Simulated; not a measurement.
The same ligand exchange along the group Ti, Zr, Hf.

Isolated molecules relaxed with PBE0-D4/def2-TZVP; ΔE leaves out vibrations. CBS: MP2 limit from def2 TZ/QZ plus the TZ coupled-cluster correction, frozen cores. This one scheme is used for every species. Functionals use def2-TZVPP. def2 core potentials past Kr. For Hf, Ti, Zr outer-core shells are correlated without core-valence functions, which leaves a few kJ/mol of doubt a bond. Scalar relativity is left out up to krypton.

```tsv
reaction	CCSD(T)/CBS(def2) (kcal/mol)
`[CH3][Ti]([F])([F])[F]` + HCl → `[F][Ti]([F])([F])[Cl]` + CH₄	-38.5
`[CH3][Zr]([F])([F])[F]` + HCl → `[F][Zr]([F])([F])[Cl]` + CH₄	?
`[CH3][Hf]([F])([F])[F]` + HCl → `[F][Hf]([F])([F])[Cl]` + CH₄	-47.4
```

Q: Fill in the missing values. (Best estimate.)

A: The calculation gave: `[CH3][Zr]([F])([F])[F]` + HCl → `[F][Zr]([F])([F])[Cl]` + CH₄: -48.5 kcal/mol.

Largest T1 diagnostic: 0.024, for `[F][Ti]([F])([F])[Cl]`.

Wall times of runs on species here: CCSD(T)/def2-TZVPP single point (8 runs), 0.25 s to 3.6 min each. They ran on 2 to 4 threads of various Arm Neoverse and Intel Xeon processors (where recorded). Some shared hosts; development build.
